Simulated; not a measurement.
Consider the ligand exchange at the Sn–C bond: `SC[CH2][SnH3]` + `OC(F)(F)F` → `FC(F)(F)[O][SnH3]` + `CCS`.

Isolated molecules relaxed with PBE0-D4/def2-TZVP; ΔE leaves out vibrations. CCSD(T)/CBS adds triple-zeta CCSD(T) − MP2 to the extrapolated MP2 energy (def2 sets, frozen cores). DFT in def2-TZVPP. def2 core potentials past Kr. For Sn outer-core shells are correlated without core-valence functions, which leaves a few kJ/mol of doubt a bond. One conformer a species, not always the lowest.

`SC[CH2][SnH3]`:

Cartesian coordinates in Å:
```
S 1.314 -2.424 0.094
C 0.877 -0.682 -0.219
C -0.494 -0.409 0.363
Sn -1.127 1.626 0.055
H 2.521 -2.408 -0.495
H 0.887 -0.506 -1.297
H 1.632 -0.042 0.241
H -1.244 -1.062 -0.089
H -0.503 -0.600 1.439
H -1.186 1.953 -1.621
H -2.672 1.869 0.739
H -0.004 2.685 0.788
```

`OC(F)(F)F`:

```xyz
6

O    -0.183   -0.289   -1.036
C    -0.101    0.182    0.217
F    -0.259   -0.782    1.133
F    -1.047    1.085    0.388
F     1.085    0.754    0.467
H     0.505   -0.950   -1.169
```

`FC(F)(F)[O][SnH3]`:

```xyz
9

F    -1.349   -1.812   -1.320
C    -1.007   -0.668   -0.728
F    -0.566    0.170   -1.707
F    -2.142   -0.110   -0.261
O    -0.111   -0.863    0.205
Sn    1.103    0.611    0.842
H     2.336    0.710   -0.319
H     0.138    2.001    0.961
H     1.598   -0.038    2.327
```

`CCS`:

```xyz
9

C     0.757    0.514   -0.301
C    -0.485    0.120    0.470
S    -0.786   -1.667    0.527
H     1.642    0.023    0.107
H     0.909    1.597   -0.256
H     0.672    0.232   -1.352
H    -0.397    0.406    1.521
H    -1.374    0.619    0.080
H    -0.938   -1.844   -0.796
```

```csv
level,ΔE (kcal/mol),difference from CCSD(T)/CBS
PBE-D4,-15.2,0.4
PBE0-D4,-14.7,0.9
ωB97X-V,-17.6,-2.0
ωB97M-V,-16.6,-1.0
B2PLYP,-17.1,-1.5
PBE,-15.5,0.1
HF/def2-TZVPP,-19.6,-4.0
CCSD/def2-TZVPP,-15.2,0.4
MP2/def2-QZVPP,-14.7,0.9
HF/CBS(def2),-20.1,-4.5
CCSD(T)/CBS,-15.6,0
```

Largest T1 diagnostic among the species: 0.013.

In def2-TZVPP, CCSD(T) changes the Hartree–Fock value by +4.7 kcal/mol (the triples alone add +0.4 kcal/mol) and MP2 changes it by +5.5 kcal/mol.

CCSD(T)/CBS has its own doubt, a few kJ/mol and more with outer-core shells, so smaller differences from it don't rank the levels.

Wall-clock times of runs on species here (6 to 12 atoms): PBE-D4/def2-TZVPP single point (4 runs), 1.4 to 3.5 s each; B97M-V/def2-TZVPP single point (3 runs), 3.8 to 8 s each; wB97X-V/def2-TZVPP single point (4 runs), 3.7 to 11 s each; MP2/def2-QZVPP single point (4 runs), 9.5 to 40 s each; PBE0-D4/def2-TZVP relaxation (4 runs), 11 to 47 s each; CCSD(T)/def2-TZVPP single point (4 runs), 15 s to 6.6 min each. They ran on 2 to 4 threads of Arm Neoverse V1 or Intel Xeon Platinum 8259CL (where recorded). Some hosts were shared, and the program was a development build.
